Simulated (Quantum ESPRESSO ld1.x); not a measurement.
The numbers below are computed, except where a source is named.
All-electron atom: the americium ion Am+ in [Rn] 5f6 7s1 7p1 (not the ground configuration). Level of theory: Dirac Kohn-Sham, PBEsol, spin-unpolarised, spherical densities, point nucleus; open shells fill j = l - 1/2 first (ld1.x of Quantum ESPRESSO 7.5).

Unscreened Slater integrals over Kohn-Sham orbitals (eV). Large and small components are both included. Empty in this configuration: 5f7/2, 7p3/2.

integral,value
"F0(7p3/2,7p3/2)",5.1154
"F2(7p3/2,7p3/2)",2.8345
"F0(7p3/2,7p1/2)",5.4114
"G2(7p3/2,7p1/2)",2.8335
"F0(7p3/2,7s1/2)",5.7693
"G1(7p3/2,7s1/2)",3.0112
"F0(7p3/2,5f7/2)",6.5673
"F2(7p3/2,5f7/2)",1.1272
"G2(7p3/2,5f7/2)",0.29878
"G4(7p3/2,5f7/2)",0.26732
"F0(7p3/2,5f5/2)",6.5799
"F2(7p3/2,5f5/2)",1.0929
"G2(7p3/2,5f5/2)",0.28634
"G4(7p3/2,5f5/2)",0.25640
"F0(7p1/2,7p1/2)",5.7982
"F0(7p1/2,7s1/2)",6.2894
"G1(7p1/2,7s1/2)",4.0976
"F0(7p1/2,5f7/2)",7.3741
"G4(7p1/2,5f7/2)",0.34680
"F0(7p1/2,5f5/2)",7.3902
"G2(7p1/2,5f5/2)",0.36938
"F0(7s1/2,7s1/2)",7.0010
"F0(7s1/2,5f7/2)",8.7767
"G3(7s1/2,5f7/2)",0.59450
"F0(7s1/2,5f5/2)",8.8019
"G3(7s1/2,5f5/2)",0.55793
"F0(5f7/2,5f7/2)",19.270
"F2(5f7/2,5f7/2)",9.4463
"F4(5f7/2,5f7/2)",6.1185
"F6(5f7/2,5f7/2)",4.4735
"F0(5f7/2,5f5/2)",19.544
"F2(5f7/2,5f5/2)",9.5913
"F4(5f7/2,5f5/2)",6.2169
"G2(5f7/2,5f5/2)",9.5792
"G4(5f7/2,5f5/2)",6.2106
"G6(5f7/2,5f5/2)",4.5429
"F0(5f5/2,5f5/2)",19.829
"F2(5f5/2,5f5/2)",9.7494
"F4(5f5/2,5f5/2)",6.3259

Time and hardware: the run behind this needed 1.2 s (wall time) on one thread (processor not recorded).
